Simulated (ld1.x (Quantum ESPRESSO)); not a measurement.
**Pseudopotential generation for krypton (Kr): PAW, Wu–Cohen, non-relativistic.**

- Element: Kr (Z = 36)
- Generator: ld1.x (Quantum ESPRESSO) 7.5
- Type: PAW
- Functional: Wu–Cohen
- Relativity: non-relativistic
- Frozen core: [Ar] 3d10
- Valence charge: 8
- Reference configuration: 4s2 4p5 (charge +1)
- Partial waves: 4s (bound): rcut 0.95, rcutus 1.10 bohr; 4s channel at -2.05 Ry: rcut 0.95, rcutus 1.10 bohr; 4p (bound): rcut 1.10, rcutus 1.50 bohr; 4p channel at -0.3 Ry: rcut 1.10, rcutus 1.50 bohr; 4d channel at 0.2 Ry: rcut 1.25, rcutus 1.60 bohr; 4d channel at 1.8 Ry: rcut 1.25, rcutus 1.60 bohr
- Local potential: all-electron potential smoothed inside 1.35 bohr (lloc = -2)
- Core correction: Bessel-smoothed model core, default radius (core density twice the valence density)
- Augmentation charge: BESSEL, radius 0.75 bohr

All-electron outer shells of the reference configuration (Wu–Cohen, non-relativistic, ld1.x):

```json
{"shell": "4s", "level (eV)": "-33.05", "outermost node (bohr)": "0.66", "outermost maximum (bohr)": "1.36"}
{"shell": "4p", "level (eV)": "-19.56", "outermost node (bohr)": "0.68", "outermost maximum (bohr)": "1.52"}
```

Does the generator finish with these settings?

No. ld1.x (Quantum ESPRESSO) 7.5 stopped with "new_paw_hamiltonian: negative rho": the spherical valence density built from the smooth waves and the augmentation charge turned negative at some radius.

Timing: the run behind this lasted 0.1 s of wall time on one thread (processor not recorded).
